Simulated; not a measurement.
`CO[BH][ZnH]` + `CB(C)Cl` → `C[B](C)[ZnH]` + `COBCl` at 500 K and 1 bar (redistribution).

Computed with an electronic-structure code on PBE0-D4/def2-TZVP structures; ΔE is electronic, products minus reactants. CCSD(T)/CBS is the MP2 limit (def2-TZVPP, def2-QZVPP) plus CCSD(T) − MP2 in def2-TZVPP, frozen cores. Scalar relativity is left out up to krypton. One conformer a species, not always the lowest.

```
       species  CCSD(T)/CBS energy (Eh)  H − E (kJ/mol)  S (J/(mol·K))
 `CO[BH][ZnH]`              -1919.39909           200.4          378.3
     `CB(C)Cl`               -564.35192           245.2          374.9
`C[B](C)[ZnH]`              -1883.46486           262.1          425.3
       `COBCl`               -600.27977           183.1          347.1
```

H − E and S are ideal-gas, rigid-rotor, harmonic terms from PBE0-D4/def2-TZVP, for one conformer and one mirror image of each species. 1 Eh = 2625.50 kJ/mol, R = 8.31446 J/(mol·K).

Question: By hand: ΔE, ΔH, ΔS and ΔG.

Answer: ΔE = (-1883.46486) + (-600.27977) − (-1919.39909) − (-564.35192) = 0.00638 Eh = 16.8 kJ/mol. Δ(H − E) = 262.1 + 183.1 − 200.4 − 245.2 = -0.4, so ΔH = 16.4 kJ/mol. ΔS = 425.3 + 347.1 − 378.3 − 374.9 = 19.2 J/(mol·K). ΔG = 16.4 − 500 × (19.2)/1000 = 6.8 kJ/mol.

Question: By hand: the equilibrium constant, and the temperature at which ΔG would vanish if ΔH and ΔS stayed fixed.

Answer: log₁₀ K = −ΔG/(RT ln 10) = -0.7. ΔG = 0 at ΔH/ΔS = 854 K, though so small a ΔS makes that figure unsure.

TΔS isn't small against ΔH here. A doubt of 5 kJ/mol in ΔE shifts log₁₀ K by 0.5 here. Other conformers and mirror images would add mixing entropy, several J/(mol·K) or more a flexible species. Modes under 60 cm⁻¹, often nearly free rotors, make the harmonic entropy too high. These are equilibria of isolated gas molecules and say nothing of rates. Largest T1 diagnostic: 0.016 (customary marks: 0.02 for closed shells, 0.045 for open ones).

Wall times of runs on species here (8 to 11 atoms): PBE0-D4/def2-TZVPP single point (4 runs), 1.9 to 2.7 s each; MP2/def2-QZVPP single point (2 runs), 13 to 17 s each; PBE0-D4/def2-TZVP relaxation (4 runs), 18 to 58 s each; CCSD(T)/def2-TZVPP single point (2 runs), 38 to 53 s each; PBE0-D4/def2-TZVP vibrational analysis (4 runs), 84 s to 2.2 min each. They ran on 2 to 4 threads of Arm Neoverse V1 or Arm Neoverse V2 (where recorded). Some hosts were shared, so the times are rough. The program was a development build.
